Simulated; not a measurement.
Program: an electronic-structure code. Geometries: PBE0-D4/def2-TZVP. ΔE: electronic, gas phase. CCSD(T)/CBS adds triple-zeta CCSD(T) − MP2 to the extrapolated MP2 energy (def2 sets, frozen cores). DFT in def2-TZVPP. def2 core potentials past Kr. For Ge, Sb outer-core shells are correlated without core-valence functions, which leaves a few kJ/mol of doubt a bond. Scalar relativity is left out up to krypton. Each species was taken in one conformer, which may not be the lowest.

Consider the redistribution: `[SiH3]N[CH2][GeH3]` + `C[CH](S)[SbH2]` → `[SiH3][CH](S)[SbH2]` + `CN[CH2][GeH3]`.

(1) Is it downhill or uphill in electronic energy at CCSD(T)/CBS, and by how much? (Estimate.)

(2) What do these levels give: ωB97X-V, ωB97M-V, r2SCAN, HF/def2-TZVPP, HF/def2-QZVPP, MP2/CBS(def2)? (Estimate.)

Largest T1 diagnostic among the species: 0.013.

Answers

(1) The calculation gave: Uphill: ΔE = +70.2 kJ/mol.

(2) The program gave: ωB97X-V 69.0, ωB97M-V 69.8, r2SCAN 69.9, HF/def2-TZVPP 78.7, HF/def2-QZVPP 79.0, MP2/CBS(def2) 72.8 kJ/mol.

In def2-TZVPP, CCSD(T) changes the Hartree–Fock value by −8.8 kJ/mol (the triples alone add −1.7 kJ/mol) and MP2 changes it by −6.2 kJ/mol.

Wall-clock times of runs on species here (11 to 13 atoms): PBE0-D4/def2-TZVPP single point (4 runs), 2.9 to 4.7 s each; CCSD(T)/def2-TZVPP single point (4 runs), 3 to 5.4 min each. They ran on 4 threads of Arm Neoverse V1 or Arm Neoverse V2. The hosts were shared, so the times are rough. The program was a development build.
